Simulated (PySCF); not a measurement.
Structure with atom numbers: `[CH3:1][O:2][Si:3]([NH2:4])([O:5][CH3:6])[O:7][CH2:8][C:9]#[N:10]`. Hydrogens are named by the atom that carries them.

PySCF calculation with structure optimised with GFN2-xTB and shieldings: GIAO PBE0/pcSseg-1; one computed conformer, fast rotation and ring inversion assumed for equivalent nuclei, gas phase, no relativistic terms.

Referencing at the same level of theory: TMS for ¹³C (σ = 186.93 ppm) and ¹H (σ = 31.72 ppm) and ²⁹Si (σ = 349.16 ppm); H2O for ¹⁷O (σ = 336.08 ppm); ¹⁵N (σ = 267.73 ppm) against NH3.

| atoms | nucleus | count | δ (ppm) |
| --- | --- | --- | --- |
| C1/C6 | ¹³C | 2 | 52.8 |
| H(N4) | ¹H | 2 | 0.55 |
| C9 | ¹³C | 1 | ? |
| C8 | ¹³C | 1 | 50.8 |
| H(C1)/H(C6) | ¹H | 6 | ? |
| O2/O5 | ¹⁷O | 2 | 21.9 |
| O7 | ¹⁷O | 1 | 41.1 |
| N4 | ¹⁵N | 1 | ? |
| Si3 | ²⁹Si | 1 | -68.9 |
| H(C8) | ¹H | 2 | 4.50 |
| N10 | ¹⁵N | 1 | 307.5 |

Estimate the values marked ?.

## Answers


- C9: 121.9 ppm, nitrile carbon; C≡N carbons fall here, among the sp2 signals but without a proton
- H(C1)/H(C6): 3.85 ppm, hydrogen on a methyl carbon bonded to O; its carbon carries O, an electronegative neighbour
- N4: 17.5 ppm, nitrogen bonded to Si, 2 H

OH and NH positions are those of a molecule without intermolecular hydrogen bonds; in solution they move with solvent, concentration and temperature, and exchange usually removes their couplings. Shifts are as computed. Against solution values, carbons near 30 ppm lie about +3 ppm off and those near 130 ppm about +5 ppm. Of 1211 compounds with measured shifts, 218 miss one by over three times the rms of a fit or turn the order of signals round; such compounds aren't used in these exercises. Experimental scales use liquid or dissolved standards, which lie at an offset from isolated NH3 (liquid NH3: subtract about 20 ppm) and H2O (liquid H2O: subtract about 36 ppm). Unscaled 15N shifts of sp2 nitrogen come out 20 to 40 ppm too high even then.

The PBE0/pcSseg-1 NMR shielding run behind this (20 atoms in its input) took 47 s (wall time) on one thread (processor not recorded).
